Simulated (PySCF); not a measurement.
Isomers of C5H10O3Si, from PBE0-D3(BJ)/def2-SVP geometry optimisation, gas phase (PySCF). One conformer each, no zero-point energy, no frequencies.

**Question.** Which is lowest in electronic energy at this level?
A. `[CH:1]#[C:2][Si@@H:3]([O:4][CH3:5])[O:6][CH2:7][O:8][CH3:9]` with C2–Si3–O4–C5 -35°, C2–Si3–O6–C7 -39°, Si3–O6–C7–O8 -51°, O6–C7–O8–C9 -68°: A = 1617, B = 1105, C = 880.3 MHz, dipole 1.30 D
B. `[CH2:1]=[CH:2][Si:3]1([O:4][CH3:5])[O:6][CH2:7][CH2:8][O:9]1` with C1–C2–Si3–O4 -124°, C2–Si3–O4–C5 39°, C2–Si3–O6–C7 -129°, Si3–O6–C7–C8 27°, O6–C7–C8–O9 -32°, C7–C8–O9–Si3 23°: A = 1832, B = 1252, C = 957.7 MHz, dipole 1.25 D
C. `[CH3:1][C:2]#[C:3][Si:4]([OH:5])([OH:6])[O:7][CH2:8][CH3:9]` with C3–Si4–O5–H 52°, C3–Si4–O6–H 65°, C3–Si4–O7–C8 53°, Si4–O7–C8–C9 -165°: A = 1428, B = 889.8, C = 652.4 MHz, dipole 3.47 D

**Answer.** C. That is `CC#C[Si](O)(O)OCC`, 3.3 kcal/mol below the next.

```
            SMILES                                                 mapped SMILES      E (Eh)  relative (kcal/mol)  relative (kJ/mol)  dipole (D)
 CC#C[Si](O)(O)OCC   [CH3:1][C:2]#[C:3][Si:4]([OH:5])([OH:6])[O:7][CH2:8][CH3:9]  -710.81409                  0.0                0.0        3.47
 C=C[Si]1(OC)OCCO1  [CH2:1]=[CH:2][Si:3]1([O:4][CH3:5])[O:6][CH2:7][CH2:8][O:9]1  -710.80884                  3.3               13.8        1.25
C#C[Si@@H](OC)OCOC   [CH:1]#[C:2][Si@@H:3]([O:4][CH3:5])[O:6][CH2:7][O:8][CH3:9]  -710.71259                 63.7              266.5        1.30
```

As drawn, the lowest has an O–H bond, which the highest lacks.

Time and hardware: 3 timed runs behind this (PBE0-D3(BJ)/def2-SVP geometry optimisation; inputs of 19 atoms) needed 3.6 to 5.5 min of wall time each, on one thread of Arm Neoverse V1 or Arm Neoverse V2. The hosts were shared, so the times are rough.
